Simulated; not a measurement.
Isomers of H4OSi2. Gas-phase values, no solvent. One relaxed conformer stands for each flexible species; it need not be the lowest. Strings in code marks are SMILES.

Quantity: electronic energy of isomers of H4OSi2 relative to `O=[SiH][SiH3]`, in kcal/mol.

Level 1: LC-ωPBE/cc-pVTZ // B3LYP-D3(BJ)/def2-TZVP
Level 2: LDA/cc-pVTZ // B3LYP-D3(BJ)/def2-TZVP
Level 3: PBE/cc-pVTZ // B3LYP-D3(BJ)/def2-TZVP
Level 4: PBE0/cc-pVTZ // B3LYP-D3(BJ)/def2-TZVP

```
species                                   level 2  level 3  level 4
----------------------------------------  -------  -------  -------
`O[SiH]=[SiH2]` (H–O–Si–Si torsion 144°)    -0.91     3.39     2.94
```

Problem. What does level 1 give for this isomer?

Solution. 
- `O[SiH]=[SiH2]` (H–O–Si–Si torsion 144°): 9.46
